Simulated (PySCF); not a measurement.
**Dipole moment and polarisability of `S[SiH2]O[SiH2]C1CC1`**

Species: C₃H₁₀OSSi₂.
Numbering: `[SH:1][SiH2:2][O:3][SiH2:4][CH:5]1[CH2:6][CH2:7]1` (hydrogens: H8 on S1; H9, H10 on Si2; H11, H12 on Si4; H13 on C5; H14, H15 on C6; H16, H17 on C7)

Geometry (GFN2-xTB, Å), atoms numbered from 1 in this order:
```xyz
17
C3H10OSSi2 angstrom
S      3.234    0.499   -1.271
Si     2.730    0.026    0.761
O      1.292    0.671    1.058
Si    -0.216    1.169    0.671
C     -1.146   -0.255   -0.128
C     -2.052   -1.139    0.689
C     -2.639   -0.180   -0.290
H      4.407   -0.116   -1.282
H      3.667    0.686    1.655
H      2.645   -1.422    0.885
H     -0.080    2.299   -0.247
H     -0.756    1.535    1.978
H     -0.625   -0.761   -0.935
H     -2.081   -2.194    0.458
H     -2.164   -0.925    1.742
H     -3.147    0.692    0.094
H     -3.079   -0.571   -1.195
```

Level: PBE0/def2-SVPD (PySCF), static field, nuclei fixed, core orbitals frozen in the response. The polarisability tensor in these axes (au):

```
x   119.16   4.90  -4.07
y     4.90  98.20  -1.91
z    -4.07  -1.91 103.27
```

What are the eigenvalues, a third of the trace, and Δα (Δα² = ½Σ(αi − αj)² over the three pairs)?

Principal values 96.94, 102.38 and 121.32 au; mean 106.88 au = 15.84 Å³ = 17.62 × 10⁻⁴⁰ C²·m²/J; Δα = 22.16 au (21 % of the mean).

What is the dipole moment, and where does it point?

(-0.54, -1.12, 0.41) D, 1.31 D in size, pointing from the negative to the positive side. Measured along this direction, the outermost atoms are S1 and H8 at the negative end and H14 at the positive end.

Orientational against electronic polarisability at 400 K (dilute gas, rigid molecules)?

In Gaussian units μ²/3kT = 10.37 Å³ against 15.84 Å³, a ratio of 0.65; the Debye molar polarisation (4π/3)N_A(α + μ²/3kT) is 66.1 cm³/mol, leaving out the vibrational part.

Find the Langevin capture rate constant for O2+ (31.990 u) meeting this molecule (149.999 u), k = 2.342 × 10⁻⁹ cm³/s × √(α in Å³ / reduced mass in u).

The reduced mass is 26.37 u, so k = 1.82 × 10⁻⁹ cm³/s. The formula leaves out the permanent dipole, which adds to the capture rate.

Give the eigenvalues of the traceless quadrupole moment Θ = ½Σq(3rr − r²1), origin at the centre of nuclear charge.

-6.33, -2.04, 8.36 D·Å. The values depend on the origin, since the dipole doesn't vanish. The electronic extent ⟨r²⟩ about the same centre is 1916 bohr², a root-mean-square distance of 2.59 Å for the 80 electrons.

What molar refraction does this α imply?

Lorentz–Lorenz: R = (4π/3)N_A α = 2.5225 cm³/(mol·Å³) × 15.84 Å³ = 40.0 cm³/mol, in the limit of long wavelengths.

Isolated species at its GFN2-xTB geometry (one conformer only).

Timing: the TDDFT PBE0/def2-SVPD run behind this (17 atoms in its input) took 80 s (wall time) on one thread (processor not recorded).
